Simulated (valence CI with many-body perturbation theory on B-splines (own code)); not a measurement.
## Db⁷⁴⁺: electric-dipole lines

Level of theory: configuration interaction combined with many-body perturbation theory (CI+MBPT): three valence electrons over a frozen Dirac-Fock core [Ar] 3d10, radial functions for each j: 11 s, 11 p, 10 d, 8 f, 5 g, 2 h, with the one-electron correlation potential Σ1, the two-electron term Σ2, the three-electron term Σ3, Breit, model QED; selected CI, second order for the rest, scaled by the run's own slope (own B-spline code, finite nucleus).

No measured spectrum was set against this ion. As an estimate, large intervals hold to a few tenths of a per cent, small ones and those within an open d or f shell to about a per cent.

Lines 101 to 150 of 568 in falling wavelength, among levels below 2658.0 eV, chosen from the strongest by gf and those to the six lowest levels. Wavelengths and rates use the calculated energies. Electric multipoles are in the length gauge with retardation, E1 and E2 with the static RPA response of the core. Weak lines are less certain than strong ones. Lines between different terms over intervals too small for the method are left out, as are lines whose strength nearly cancels. Where a level lies close to another of its J and parity, the split of strength between their lines is uncertain. The highest levels of a list are the least certain.

Levels are named by their leading jj configuration (3d3/2^4 stands for four electrons in 3d with j = 3/2), which in mixed levels can hold well under half, so a name can repeat and another be missing. Letters in brackets count levels of one name in rising energy.

```
λ vac (Å)                          Upper                          Lower   A (s⁻¹)  log gf  Branch %
    37.64    (4s 4d5/2 4f7/2) J=11/2 [b]             (4s 4d5/2^2) J=9/2  1.21e+12    0.49      44.6
    37.59     (4s 4p3/2 4f7/2) J=5/2 [a]     (4s 4p3/2 4d5/2) J=5/2 [a]  2.23e+11   -0.55       9.4
    37.42     (4p1/2 4p3/2 4f7/2) J=11/2      (4p1/2 4p3/2 4d5/2) J=9/2  5.48e+11    0.14       7.0
    37.30  (4p1/2 4p3/2 4f7/2) J=9/2 [a]  (4p1/2 4p3/2 4d5/2) J=7/2 [a]  6.84e+11    0.15       5.8
    37.22  (4p1/2 4p3/2 4f7/2) J=9/2 [b]      (4p1/2 4p3/2 4d5/2) J=9/2  1.47e+11   -0.51       1.9
    37.19        (4s 4d3/2 4f7/2) J=11/2         (4s 4p3/2 4f5/2) J=9/2  3.42e+11   -0.07       2.0
    37.02        (4s 4p3/2 4f7/2) J=11/2         (4s 4p3/2 4d5/2) J=9/2  6.73e+11    0.22      99.8
    36.88  (4p1/2 4p3/2 4f7/2) J=7/2 [a]  (4p1/2 4p3/2 4d5/2) J=7/2 [a]  1.43e+11   -0.63       1.2
    36.87  (4p1/2 4p3/2 4f7/2) J=5/2 [b]  (4p1/2 4p3/2 4d5/2) J=5/2 [a]  2.04e+11   -0.60       1.8
    36.49     (4s 4p3/2 4f7/2) J=9/2 [b]     (4s 4p3/2 4d5/2) J=7/2 [a]  2.27e+11   -0.34       1.5
    36.34     (4s 4p3/2 4f7/2) J=9/2 [a]         (4s 4p3/2 4d5/2) J=9/2  2.05e+11   -0.39      11.1
    33.69        (4s 4d5/2 4f5/2) J=11/2     (4s 4p3/2 4f7/2) J=9/2 [a]  2.01e+11   -0.39       6.8
    33.39     (4s 4p1/2 4d5/2) J=5/2 [a]     (4s 4p1/2 4p3/2) J=3/2 [b]  1.72e+10   -1.76       1.1
    33.04     (4s 4d5/2 4f7/2) J=5/2 [a]     (4s 4p3/2 4f7/2) J=5/2 [b]  4.38e+11   -0.37      18.6
    33.03     (4s 4d3/2 4d5/2) J=7/2 [b]     (4s 4p3/2 4d3/2) J=5/2 [b]  1.90e+11   -0.61       1.1
    32.89             (4s 4d5/2^2) J=5/2     (4s 4p3/2 4d5/2) J=3/2 [b]  6.20e+11   -0.22      16.2
    32.83     (4s 4d5/2 4f7/2) J=7/2 [a]     (4s 4p3/2 4f7/2) J=7/2 [c]  5.19e+11   -0.17      24.1
    32.79    (4s 4d5/2 4f7/2) J=11/2 [a]     (4s 4p3/2 4f7/2) J=9/2 [b]  1.02e+12    0.30      58.5
    32.68     (4s 4d5/2 4f5/2) J=9/2 [b]     (4s 4p3/2 4f7/2) J=7/2 [b]  1.02e+12    0.21      29.4
    32.65     (4s 4p3/2 4d5/2) J=3/2 [a]             (4s 4p3/2^2) J=3/2  4.20e+11   -0.57      11.9
    32.56  (4p1/2 4d3/2 4d5/2) J=7/2 [a]      (4p1/2 4p3/2 4d3/2) J=7/2  3.04e+11   -0.41      13.0
    32.42          (4p1/2 4d5/2^2) J=3/2      (4p1/2 4p3/2 4d5/2) J=1/2  7.96e+11   -0.30      24.6
    32.39             (4s 4d5/2^2) J=9/2     (4s 4p3/2 4d5/2) J=7/2 [b]  9.66e+11    0.18      25.0
    32.37     (4s 4d3/2 4d5/2) J=5/2 [b]     (4s 4p3/2 4d3/2) J=5/2 [b]  4.69e+11   -0.35       2.4
    32.36             (4s 4d5/2^2) J=3/2     (4s 4p3/2 4d5/2) J=5/2 [b]  4.27e+11   -0.57      10.7
    32.36      (4p1/2 4d3/2 4d5/2) J=9/2      (4p1/2 4p3/2 4d3/2) J=7/2  2.22e+11   -0.46      10.9
    32.32             (4s 4d5/2^2) J=7/2     (4s 4p3/2 4d5/2) J=5/2 [b]  2.60e+12    0.51      56.4
    32.30          (4p1/2 4d5/2^2) J=5/2  (4p1/2 4p3/2 4d5/2) J=3/2 [b]  8.32e+11   -0.11      25.6
    32.30     (4s 4d5/2 4f5/2) J=5/2 [b]     (4s 4p3/2 4f5/2) J=3/2 [b]  6.37e+11   -0.22      20.2
    32.20  (4p1/2 4d3/2 4d5/2) J=5/2 [b]  (4p1/2 4p3/2 4d3/2) J=5/2 [b]  3.33e+11   -0.51       2.2
    32.19     (4s 4d3/2 4d5/2) J=7/2 [a]         (4s 4p3/2 4d3/2) J=7/2  2.61e+11   -0.49       2.6
    32.18    (4s 4d5/2 4f7/2) J=11/2 [b]     (4s 4p3/2 4f7/2) J=9/2 [b]  2.74e+11   -0.29      10.1
    32.18          (4p1/2 4d5/2^2) J=7/2  (4p1/2 4p3/2 4d5/2) J=5/2 [b]  2.43e+12    0.48      58.1
    32.12     (4s 4d5/2 4f5/2) J=9/2 [b]     (4s 4p3/2 4f7/2) J=7/2 [a]  1.34e+12    0.32      38.7
    32.09          (4p1/2 4d5/2^2) J=9/2  (4p1/2 4p3/2 4d5/2) J=7/2 [b]  2.22e+12    0.54      67.0
    32.09     (4s 4d5/2 4f5/2) J=7/2 [b]     (4s 4p3/2 4f5/2) J=5/2 [b]  1.30e+12    0.21      38.8
    32.02     (4s 4d5/2 4f5/2) J=3/2 [b]     (4s 4p3/2 4f5/2) J=3/2 [b]  5.29e+11   -0.49      16.6
    31.94             (4s 4d5/2^2) J=3/2     (4s 4p3/2 4d5/2) J=3/2 [b]  7.73e+11   -0.32      19.4
    31.86     (4s 4d5/2 4f7/2) J=7/2 [b]     (4s 4p3/2 4f7/2) J=7/2 [c]  4.67e+11   -0.24      17.5
    31.82  (4p1/2 4p3/2 4d5/2) J=3/2 [a]          (4p1/2 4p3/2^2) J=3/2  8.18e+11   -0.30       7.3
    31.82     (4s 4p1/2 4d5/2) J=5/2 [a]         (4s 4p1/2 4p3/2) J=5/2  4.80e+10   -1.36       3.0
    31.82     (4s 4d3/2 4d5/2) J=5/2 [b]     (4s 4p3/2 4d3/2) J=3/2 [b]  2.59e+11   -0.63       1.4
    31.81     (4s 4d5/2 4f7/2) J=9/2 [a]     (4s 4p3/2 4f7/2) J=7/2 [b]  4.31e+11   -0.18      21.0
    31.78          (4p1/2 4d5/2^2) J=5/2  (4p1/2 4p3/2 4d5/2) J=7/2 [b]  3.41e+11   -0.51      10.5
    31.74        (4s 4d5/2 4f5/2) J=11/2         (4s 4d3/2 4d5/2) J=9/2  2.28e+12    0.62      77.1
    31.74  (4p1/2 4p3/2 4d5/2) J=5/2 [a]          (4p1/2 4p3/2^2) J=5/2  7.52e+11   -0.17       7.0
    31.72     (4s 4d5/2 4f5/2) J=5/2 [b]     (4s 4p3/2 4f5/2) J=5/2 [b]  4.09e+11   -0.43      13.0
    31.70  (4p1/2 4d3/2 4d5/2) J=5/2 [a]  (4p1/2 4p3/2 4d3/2) J=3/2 [a]  3.25e+11   -0.53      11.7
    31.69     (4s 4d5/2 4f7/2) J=9/2 [a]     (4s 4p3/2 4f7/2) J=9/2 [a]  8.14e+11    0.09      39.7
    31.67         (4s 4d3/2 4d5/2) J=1/2     (4s 4p3/2 4d3/2) J=1/2 [b]  1.21e+12   -0.44       5.5
```

Timing: the run behind this took 1.7 min (wall time) on one thread of AMD EPYC 7R43 (Zen 3). The host was shared with other jobs, which can slow a run.
